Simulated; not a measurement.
Species: neutral europium. Configuration: [Kr] 4d10 4f7 5s2 5p4 6s2 5d2 (not the ground configuration).

Calculated with a radial shooting solver on a logarithmic mesh with Libxc functionals: scalar-relativistic Kohn-Sham, SOGGA, spin-polarised, spherical densities, point nucleus; open shells are filled with parallel spins first (spin-orbit coupling, left out, can overturn this in heavy ions).

Energy parts (hartree):
| part | energy |
|---|---|
| total | -10838.6503 |
| kinetic | 11612.2493 |
| electron-nucleus | -26415.6336 |
| Hartree | 4202.8181 |
| exchange-correlation | -238.0842 |

Orbitals (lengths in bohr, moments of r in powers of bohr; r(90%) holds 90 % of the orbital's charge):
[
 {"orbital": "1s up", "occ.": "1", "eigenvalue (hartree)": "-1777.037", "r(90%)": "0.0404"},
 {"orbital": "1s down", "occ.": "1", "eigenvalue (hartree)": "-1777.032", "r(90%)": "0.0404"},
 {"orbital": "2s up", "occ.": "1", "eigenvalue (hartree)": "-291.9424", "r(90%)": "0.147"},
 {"orbital": "2s down", "occ.": "1", "eigenvalue (hartree)": "-291.9353", "r(90%)": "0.147"},
 {"orbital": "2p up", "occ.": "3", "eigenvalue (hartree)": "-260.1542", "r(90%)": "0.137"},
 {"orbital": "2p down", "occ.": "3", "eigenvalue (hartree)": "-260.1467", "r(90%)": "0.137"},
 {"orbital": "3s up", "occ.": "1", "eigenvalue (hartree)": "-64.37909", "r(90%)": "0.366"},
 {"orbital": "3s down", "occ.": "1", "eigenvalue (hartree)": "-64.28639", "r(90%)": "0.366"},
 {"orbital": "3p up", "occ.": "3", "eigenvalue (hartree)": "-54.48715", "r(90%)": "0.371"},
 {"orbital": "3p down", "occ.": "3", "eigenvalue (hartree)": "-54.39435", "r(90%)": "0.371"},
 {"orbital": "3d up", "occ.": "5", "eigenvalue (hartree)": "-41.24878", "r(90%)": "0.352"},
 {"orbital": "3d down", "occ.": "5", "eigenvalue (hartree)": "-41.17541", "r(90%)": "0.352"},
 {"orbital": "4s up", "occ.": "1", "eigenvalue (hartree)": "-12.98323", "r(90%)": "0.814"},
 {"orbital": "4s down", "occ.": "1", "eigenvalue (hartree)": "-12.76343", "r(90%)": "0.813"},
 {"orbital": "4p up", "occ.": "3", "eigenvalue (hartree)": "-9.73105", "r(90%)": "0.873"},
 {"orbital": "4p down", "occ.": "3", "eigenvalue (hartree)": "-9.51129", "r(90%)": "0.872"},
 {"orbital": "4d up", "occ.": "5", "eigenvalue (hartree)": "-5.20169", "r(90%)": "0.985"},
 {"orbital": "4d down", "occ.": "5", "eigenvalue (hartree)": "-4.97942", "r(90%)": "0.984"},
 {"orbital": "5s up", "occ.": "1", "eigenvalue (hartree)": "-1.86868", "r(90%)": "1.95"},
 {"orbital": "5s down", "occ.": "1", "eigenvalue (hartree)": "-1.65298", "r(90%)": "1.98"},
 {"orbital": "5p up", "occ.": "3", "eigenvalue (hartree)": "-1.07315", "r(90%)": "2.31"},
 {"orbital": "5p down", "occ.": "1", "eigenvalue (hartree)": "-0.87795", "r(90%)": "2.39"},
 {"orbital": "4f up", "occ.": "7", "eigenvalue (hartree)": "-0.34370", "r(90%)": "1.59"},
 {"orbital": "6s up", "occ.": "1", "eigenvalue (hartree)": "-0.17240", "r(90%)": "5.56"},
 {"orbital": "5d up", "occ.": "2", "eigenvalue (hartree)": "-0.15794", "r(90%)": "4.00"},
 {"orbital": "6s down", "occ.": "1", "eigenvalue (hartree)": "-0.13034", "r(90%)": "6.22"},
 {"orbital": "4f down", "occ.": "0", "eigenvalue (hartree)": "-0.12023", "r(90%)": "1.68"},
 {"orbital": "6p up", "occ.": "0", "eigenvalue (hartree)": "-0.05516", "r(90%)": "7.90"},
 {"orbital": "5d down", "occ.": "0", "eigenvalue (hartree)": "-0.05300", "r(90%)": "5.62"},
 {"orbital": "6p down", "occ.": "0", "eigenvalue (hartree)": "-0.03875", "r(90%)": "9.16"}
]

The highest occupied level is 6s down at -3.547 eV. Summed over all electrons, <r^2> = 84.70 bohr^2, which gives a Langevin (diamagnetic) susceptibility term of -67.1 x 10^-6 cm^3/mol.

The run behind this took 0.43 s (wall time) on one thread (processor not recorded).
